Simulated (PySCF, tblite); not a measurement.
Isomers of C6H10N (doublet state), one GFN2-xTB conformer each. Single-point energies are computed at B3LYP/pcH-1 (PySCF, gas phase, no added dispersion term), electronic only. GFN2-xTB treats the open shell by occupation alone, and not every SCF solution was tested for stability.

**Question.** Rank them by B3LYP/pcH-1 energy, lowest first (kJ/mol).
A. `[H]/[N:3]=[C:2](/[CH2:1])[CH:4]=[C:5]([CH3:6])[CH3:7]` (doublet state) with H–C1–C2–N3 -1° and 179°, C1–C2–C4–C5 -133°
B. `[CH2:1][NH:2][CH2:3][C:4](=[CH2:5])[CH:6]=[CH2:7]` (doublet state) with H–C1–N2–C3 -41° and 162°, C1–N2–C3–C4 -102°, N2–C3–C4–C5 -99°, C3–C4–C6–C7 0°
C. `[CH3:1][CH:2][N:3]=[C:4]1[CH2:5][CH2:6][CH2:7]1` (doublet state) with C1–C2–N3–C4 167°
D. `[CH3:1]/[CH:2]=[N:3]/[CH:4]1[CH2:5][CH:6][CH2:7]1` (doublet state) with C2–N3–C4–C5 131°
E. `[CH3:1][C@H:2]([NH2:3])/[CH:4]=[C:5]1\[CH:6][CH2:7]1` (doublet state) with C1–C2–N3–H 178° and -63°, C1–C2–C4–C5 16°

**Answer.** A (0.0), C (24.4), B (80.6), D (91.5), E (144.0).

As drawn, the highest has a three-membered ring, which the lowest lacks. Neighbours under 21 kJ/mol apart ([CH2]NCC(=C)C=C and C/C=N/C1C[CH]C1) can change places with a better method, another conformer or zero-point energy. GFN2-xTB itself gives, in the same order: 93.3, 0.0, 158.4, 103.3, 187.2. GFN2-xTB puts C[CH]N=C1CCC1 lowest instead; measured from each level's own lowest isomer, the values differ by up to 93.3 kJ/mol ([H]/N=C(/[CH2])C=C(C)C: 93.3 against 0.0).

**Question.** What happens when harmonic zero-point energies from GFN2-xTB frequencies are added?

**Answer.** 
| SMILES | ZPE (kJ/mol) | electronic (kJ/mol) | with ZPE (kJ/mol) |
| --- | --- | --- | --- |
| [H]/N=C(/[CH2])C=C(C)C | 371.4 | 0.0 | 0.0 |
| C[CH]N=C1CCC1 | 375.8 | 24.4 | 28.9 |
| [CH2]NCC(=C)C=C | 369.5 | 80.6 | 78.7 |
| C/C=N/C1C[CH]C1 | 369.8 | 91.5 | 89.9 |
| C[C@H](N)/C=C1\[CH]C1 | 373.0 | 144.0 | 145.6 |

The zero-point energies span 6.3 kJ/mol. The order is unchanged.

Wall-clock times with 17 atoms in the input: PySCF (5 runs), 60 to 95 s each. They ran on one thread of various Arm Neoverse processors. The hosts were shared with other jobs, which can slow a run.
